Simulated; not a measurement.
Reactions of C2H9AlBN, SMILES `B[NH][Al]([CH3])[CH3]`.

Gas-phase electronic energies from the program, PBE0-D4/def2-TZVP geometries. CBS: MP2 limit from def2 TZ/QZ plus the TZ coupled-cluster correction, frozen cores. This one scheme is used for every species. DFT in def2-TZVPP. def2 core potentials past Kr. For Ga, Ge, Sn outer-core shells are correlated without core-valence functions, which leaves a few kJ/mol of doubt a bond. Scalar relativity is left out up to krypton. One conformer a species, not always the lowest. Close contacts that the SMILES don't draw, and that count in the energies: Ga···S 2.62 Å in `S[CH2][GaH2]`; S···Al 2.52 Å in `[CH3][Al]([CH3])[CH2]S`; Cl···Al 2.55 Å in `[CH3][Al]([CH3])[O]BCl`.

| reaction | PBE-D4 (kcal/mol) | PBE0-D4 (kcal/mol) | CCSD(T)/CBS(def2) (kcal/mol) |
| --- | --- | --- | --- |
| `B[NH][Al]([CH3])[CH3]` + `CB(O)F` → `BCB(O)F` + `[CH3][Al]([CH3])[NH2]` | 29.5 | 29.7 | 29.7 |
| `B[NH][Al]([CH3])[CH3]` + `C[SiH2]O` → `BO[SiH2]C` + `[CH3][Al]([CH3])[NH2]` | -1.3 | -1.4 | -2.3 |
| `B[NH][Al]([CH3])[CH3]` + H–F → `[CH3][Al]([CH3])[F]` + `BN` | -27.0 | -26.4 | -26.2 |
| `B[NH][Al]([CH3])[CH3]` + `CB[SiH2]S` → `BS[SiH2]BC` + `[CH3][Al]([CH3])[NH2]` | 7.8 | 8.9 | 9.1 |
| `B[NH][Al]([CH3])[CH3]` + `[SiH3]B[SiH2][SiH3]` → `[CH3][Al]([CH3])[BH][SiH3]` + `BN[SiH2][SiH3]` | 18.0 | 17.5 | 17.1 |
| `B[NH][Al]([CH3])[CH3]` + `[GeH3][SnH3]` → `[CH3][Al]([CH3])[SnH3]` + `B[NH][GeH3]` | 20.1 | 20.5 | 20.7 |
| `B[NH][Al]([CH3])[CH3]` + `[CH3][GeH]([NH2])[F]` → `B[NH][GeH]([CH3])[F]` + `[CH3][Al]([CH3])[NH2]` | -1.7 | -1.5 | -1.9 |
| `B[NH][Al]([CH3])[CH3]` + `S[CH2][GaH2]` → `[CH3][Al]([CH3])[CH2]S` + `B[NH][GaH2]` | 6.0 | 6.0 | 6.9 |
| `B[NH][Al]([CH3])[CH3]` + `COBCl` → `[CH3][Al]([CH3])[O]BCl` + `BNC` | -25.2 | -25.0 | -25.1 |
| `B[NH][Al]([CH3])[CH3]` + `CC(C)S[SiH3]` → `CC(C)[S][Al]([CH3])[CH3]` + `BN[SiH3]` | -3.0 | -3.3 | -3.9 |

Largest T1 diagnostic: 0.015, for `[SiH3]B[SiH2][SiH3]`.

Wall times of runs on species here (2 to 20 atoms): PBE-D4/def2-TZVPP single point (28 runs), 0.2 to 5.5 s each on 2 to 4 threads, plus one NVIDIA H100 GPU for 3 of the runs; PBE0-D4/def2-TZVP vibrational analysis (20 runs), 1.2 s to 4.8 min each on 2 to 4 threads. They ran on various AMD EPYC, Arm Neoverse and Intel Xeon processors (where recorded). Some hosts and some GPUs were shared, so the times are rough. The program was a development build.
